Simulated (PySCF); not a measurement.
```xyz
9

C      1.5243     0.1787    -0.0754
N      0.1673     0.0192     0.0358
Si    -1.6162    -0.1895     0.1831
H      1.7559     1.1134    -0.6151
H      1.9641    -0.6685    -0.6299
H      1.9866     0.2245     0.9260
H     -1.9770     0.8622     1.1491
H     -2.0739     0.0326    -1.1992
H     -1.7311    -1.5726     0.6765
```

Charge 1, multiplicity 3.

### Question
Give the Mulliken and meta-Löwdin atomic charges from B3LYP-D3(BJ)/def2-TZVP run with PySCF.

### Answer

```json
[
 {"atom": "C1", "Mulliken (e)": "-0.22", "meta-Löwdin (e)": "-0.22"},
 {"atom": "N2", "Mulliken (e)": "0.02", "meta-Löwdin (e)": "0.00"},
 {"atom": "Si3", "Mulliken (e)": "0.34", "meta-Löwdin (e)": "0.67"},
 {"atom": "H4", "Mulliken (e)": "0.22", "meta-Löwdin (e)": "0.21"},
 {"atom": "H5", "Mulliken (e)": "0.22", "meta-Löwdin (e)": "0.21"},
 {"atom": "H6", "Mulliken (e)": "0.22", "meta-Löwdin (e)": "0.21"},
 {"atom": "H7", "Mulliken (e)": "0.07", "meta-Löwdin (e)": "-0.02"},
 {"atom": "H8", "Mulliken (e)": "0.07", "meta-Löwdin (e)": "-0.02"},
 {"atom": "H9", "Mulliken (e)": "0.07", "meta-Löwdin (e)": "-0.02"}
]
```
